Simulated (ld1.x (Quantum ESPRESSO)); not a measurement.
# Building the PAW potential for Sn (Z = 50) (LDA (PZ), scalar-relativistic).

The input file (ld1.x (Quantum ESPRESSO) 7.5):

```
&input
   title='Sn', zed=50., rel=1, dft='PZ', iswitch=3,
   config='[Kr] 4d10 5s2 5p2',
   nld=3, rlderiv=3.05, eminld=-4.0, emaxld=5.0, deld=0.02
 /
 &inputp
   pseudotype=3, lpaw=.true., tm=.true., lloc=-1, rcloc=1.55,
   nlcc=.true., rcore=0.95,
   which_augfun='PSQ', rmatch_augfun_nc=.true.,
   file_pseudopw='Sn.UPF', file_wfcaegen='ae.wfc', file_wfcncgen='nc.wfc', file_beta='beta', file_chi='chi', file_wfcusgen='us.wfc'
 /
6
5S  1  0   2.00   0.00  1.85  2.05  0.0
5S  1  0   0.00   1.55  1.85  2.05  0.0
5P  2  1   2.00   0.00  2.00  2.80  0.0
5P  2  1   0.00   0.40  2.00  2.80  0.0
4D  3  2  10.00   0.00  1.20  1.50  0.0
4D  3  2   0.00  -0.30  1.20  1.50  0.0
 &test
   configts(1)='4d10 5s2 5p2'
 /
```

Command:

```bash
ld1.x < Sn.in > Sn.out
```

Resulting log (shortened: banner, matrices, multipoles, cross overlaps and the repeated all-electron block are left out):

```
[... start of the log left out ...]
     s(5S/5S) =  1.000000  <r> =   2.3836  <r2> =    6.4976  r(max) =   2.0147
     s(5P/5P) =  1.000000  <r> =   3.2208  <r2> =   12.1551  r(max) =   2.5548

     ------------------------ End of All-electron run ------------------------

     --------------------- Generating PAW atomic setup --------------------

      Generating local potential from pseudized AE potential:
      Matching radius rcloc =   1.5500

      Local pseudo, rcloc= 1.550 Estimated cut-off energy=    10.41 Ry

      Computing core charge for nlcc:

       r > 0.95 : true rho core
       r < 0.95 : rho core = a sin(br)/r    a=  17.06  b=   2.61

      Integrated core pseudo-charge :   9.31
      Wfc-us  5S rcutus= 2.040  Estimated cut-off energy=    10.75 Ry
      Wfc-us  5S rcutus= 2.040  Estimated cut-off energy=    15.05 Ry
      Wfc-us  5P rcutus= 2.823  Estimated cut-off energy=     9.56 Ry
      Wfc-us  5P rcutus= 2.823  Estimated cut-off energy=    11.30 Ry
      Wfc-us  4D rcutus= 1.511  Estimated cut-off energy=    51.72 Ry
      Wfc-us  4D rcutus= 1.511  Estimated cut-off energy=    69.29 Ry

     Required augmentation: PSQ   radius:    2.800000

     Q pseudized with Bessel functions
     Expected ecutrho=     289.3136 due to l1=  2   l2=  2

 %%%%%%%%%%%%%%%%%%%%%%%%%%%%%%%%%%%%%%%%%%%%%%%%%%%%%%%%%%%%%%%%%%%%%%%%%%%%%%
     Error in routine new_paw_hamiltonian (1):
     negative rho
 %%%%%%%%%%%%%%%%%%%%%%%%%%%%%%%%%%%%%%%%%%%%%%%%%%%%%%%%%%%%%%%%%%%%%%%%%%%%%%

     stopping ...
```

The run stopped because the spherical valence density built from the smooth waves and the augmentation charge turned negative at some radius.

The run took about 0.14 s on one core of a shared server CPU.
